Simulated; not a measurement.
Reactions of F$_{2}$GaH$_{2}$N (`[NH2][Ga]([F])[F]`).

Gas-phase electronic energies from the program, PBE0-D4/def2-TZVP geometries. CCSD(T)/CBS is the MP2 limit (def2-TZVPP, def2-QZVPP) plus CCSD(T) − MP2 in def2-TZVPP, frozen cores. This one scheme is used for every species. DFT in def2-TZVPP. For Ga, Ge, Se outer-core shells are correlated without core-valence functions, which leaves a few kJ/mol of doubt a bond. Scalar relativity is left out up to krypton. Each species was taken in one conformer, which may not be the lowest.

```
                                                                             reaction  ωB97X-V (eV)  ωB97M-V (eV)  PBE0-D4 (eV)  HF/CBS(def2) (eV)  CCSD(T)/CBS(def2) (eV)
  `[NH2][Ga]([F])[F]` + `C[CH2][GaH][CH3]` → `[CH3][Ga]([F])[F]` + `C[CH2][GaH][NH2]`         -0.37         -0.38         -0.38              -0.29                   -0.40
                           `[NH2][Ga]([F])[F]` + `C[SeH]` → `C[Se][Ga]([F])[F]` + NH₃         -0.62         -0.66         -0.72              -0.57                   -0.66
                          `[NH2][Ga]([F])[F]` + `N=C=O` → `O=C=[N][Ga]([F])[F]` + NH₃         -0.26         -0.25         -0.26              -0.42                   -0.25
                            `[NH2][Ga]([F])[F]` + GeH₄ → `[NH2][Ga]([F])[GeH3]` + H–F          0.39          0.33          0.21               0.65                    0.24
                 `[NH2][Ga]([F])[F]` + `[NH2][Ga]([SH])[SH]` → 2 `[NH2][Ga]([F])[SH]`         -0.11         -0.11         -0.10              -0.09                   -0.09
`[NH2][Ga]([F])[F]` + `C[SiH](N)[SiH2]O` → `[NH2][Ga]([NH2])[F]` + `C[SiH](F)[SiH2]O`         -0.40         -0.40         -0.38              -0.51                   -0.49
              `[NH2][Ga]([F])[F]` + `CB(Cl)N=C=O` → `O=C=[N][Ga]([F])[F]` + `CB(N)Cl`         -0.51         -0.51         -0.49              -0.62                   -0.49
                      `[NH2][Ga]([F])[F]` + `O[SiH3]` → `[F][Ga]([F])[O][SiH3]` + NH₃         -0.21         -0.19         -0.18              -0.31                   -0.19
                  `[NH2][Ga]([F])[F]` + `NC#C[SiH3]` → `[F][Ga]([F])[SiH3]` + `NC#CN`          1.06          1.08          0.91               1.29                    1.23
`[NH2][Ga]([F])[F]` + `ClC1=C(Cl)[SiH2]1` → `[NH2][Ga]([F])[Cl]` + `FC1=C(Cl)[SiH2]1`         -0.05         -0.06         -0.06              -0.14                    0.03
```

Largest T1 diagnostic: 0.018, for `N=C=O`.

Wall times of runs on species here (2 to 14 atoms): PBE0-D4/def2-TZVPP single point (27 runs), 0.15 to 9.1 s each on 2 to 4 threads; wB97X-V/def2-TZVPP single point (27 runs), 0.4 to 20 s each on 2 to 4 threads; wB97M-V/def2-TZVPP single point (27 runs), 0.55 to 28 s each on 2 to 4 threads; CCSD(T)/def2-QZVPP single point (6 runs), 0.75 to 43 s each on 2 threads, plus one NVIDIA H100 GPU for 2 of the runs; PBE0-D4/def2-TZVP relaxation (27 runs), 0.76 s to 2.7 min each on 2 to 4 threads; PBE0-D4/def2-TZVP vibrational analysis (26 runs), 1.2 s to 11 min each on 2 to 4 threads. They ran on various AMD EPYC, Arm Neoverse and Intel Xeon processors (where recorded). Some hosts and some GPUs were shared with other jobs. The program was a development build.
